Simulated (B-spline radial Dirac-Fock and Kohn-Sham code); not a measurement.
## K-line shifts caused by a second vacancy in Pu

System: the Pu atom in the configuration 1s2 2s2 2p6 3s2 3p6 3d10 4s2 4p6 4d10 4f14 5s2 5p6 5d10 5f6 6s2 6p6 7s2.

Input file task.json (cfg lists n, l and occupation; rrms is the nuclear radius in fm):

```json
{"items": [{
  "Z": 94,
  "q": 0,
  "cfg": [[1, 0, 2], [2, 0, 2], [2, 1, 6], [3, 0, 2], [3, 1, 6], [3, 2, 10], [4, 0, 2], [4, 1, 6], [4, 2, 10], [4, 3, 14], [5, 0, 2], [5, 1, 6], [5, 2, 10], [5, 3, 6], [6, 0, 2], [6, 1, 6], [7, 0, 2]],
  "A": 244,
  "rrms": 5.8948,
  "do": ["binding", "quiet", "double"]
}]}
```

Command: `python xray_run.py task.json out`

The computed values come from a radial B-spline solver: Dirac-Fock energy differences between relaxed states, corrected for Breit and QED terms. Each two-hole energy is an average over J within one jj subconfiguration, not an observable level; in light atoms, where LS coupling holds, the j-resolved values are not observed lines, and for a K spectator the Kα1 hypersatellite is nearly forbidden. Electron correlation is not included.

Lines without a spectator: Kα2 (K-L2) 99514.8 eV, Kα1 (K-L3) 103725.2 eV, Kβ3 (K-M2) 116223.7 eV, Kβ1 (K-M3) 117207.7 eV. Shifts in eV with one spectator hole (a dash: not computed, or left out as unreliable):

```tsv
spectator hole	Kα2	Kα1	Kβ3	Kβ1
K (1s)	+1457.2	+1649.5	+1912.1	+1958.6
L2 (2p1/2)	+208.5	+305.7	–	+520.9
L3 (2p3/2)	+113.4	+140.9	+315.8	–
M2 (3p1/2)	–	+53.2	+88.9	+106.8
M3 (3p3/2)	+19.50	–	+60.4	+64.1
M4 (3d3/2)	+5.49	+3.31	–	–
M5 (3d5/2)	-0.98	+4.99	–	–
```
